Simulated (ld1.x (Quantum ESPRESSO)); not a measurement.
## Logarithmic derivatives: Pt, TM

platinum, norm-conserving Troullier–Martins (Kleinman–Bylander form), made with ld1.x (Quantum ESPRESSO) 7.5 (BLYP, scalar-relativistic). Core [Kr] 4d10 4f14 5s2, reference 5p6 5d9 6s0 6p1. Waves: 6s (bound, empty): rc 1.75 bohr; 5p (bound): rc 1.00 bohr; 5d (bound): rc 1.95 bohr. Local part: the d channel. Core correction: a·sin(br)/r model core inside 0.65 bohr.

Occupied shells without a wave of their own: 6p. They enter only through the test configuration that unscreens the potential, and ld1.x also counts them in the model core charge.

The phase is arctan(r·u′/u) with u = r·R(r), unwrapped; energies in Ry, scanned from -6 to 5 Ry. A pole is an energy at which the radial function vanishes at the test radius. The pseudo phase is shifted by a multiple of π to meet the all-electron one at the reference energy, and phase errors are pseudo minus all-electron; the curves can meet again beyond the range given. Levels narrower than the energy grid can be missing from the lists of poles.

Question: For each channel, where are the poles, and over which energies does the pseudopotential scatter like the atom?

Answer:

```json
{"channel": "s", "radius (bohr)": "2.14", "reference energy (Ry)": "-0.52", "poles, all-electron": "4.28", "poles, pseudo": "-3.62, 4.01", "unbroken range about the reference energy with phases within 0.05 rad": "above -3.2", "phase error 1 Ry above the reference energy (rad)": "+0.006"}
{"channel": "p", "radius (bohr)": "2.14", "reference energy (Ry)": "-4.26", "poles, all-electron": "-4.04", "poles, pseudo": "-4.04", "unbroken range about the reference energy with phases within 0.05 rad": "below 0.4", "phase error 1 Ry above the reference energy (rad)": "+0.002"}
{"channel": "d", "radius (bohr)": "2.14", "reference energy (Ry)": "-0.59", "poles, all-electron": "0.42", "poles, pseudo": "0.41", "unbroken range about the reference energy with phases within 0.05 rad": "below 4.1", "phase error 1 Ry above the reference energy (rad)": "-0.001"}
```

Note: ghost states, extra bound levels that the all-electron valence spectrum of the same l lacks: p at -573.7 eV, s at -50.0 eV. A true bound ghost makes a file unfit for plane-wave use. ld1.x takes every shell without a wave as core, so the model core holds the 6p electrons as well and exchange and correlation see them twice. This cancels in the reference configuration, but the file is broken for other ones, and its errors say nothing about a proper core correction.

Phases in the s channel:

```
E (Ry)  all-electron  pseudo
 -6.00         1.368   4.482
 -5.48         1.352   4.464
 -4.96         1.335   4.441
 -4.44         1.315   4.404
 -3.92         1.290   4.268
 -3.40         1.259   1.350
 -2.88         1.219   1.249
 -2.36         1.161   1.177
 -1.84         1.076   1.084
 -1.32         0.932   0.937
 -0.80         0.662   0.663
 -0.28         0.123   0.124
  0.24        -0.577  -0.571
  0.76        -1.011  -1.006
  1.28        -1.228  -1.224
  1.80        -1.348  -1.347
  2.32        -1.425  -1.426
  2.84        -1.478  -1.482
  3.36        -1.518  -1.525
  3.88        -1.550  -1.562
  4.40        -1.577  -1.596
  4.92        -1.601  -1.631
```

Time and hardware: the run behind this took 2.3 s (wall time) on one thread (processor not recorded).
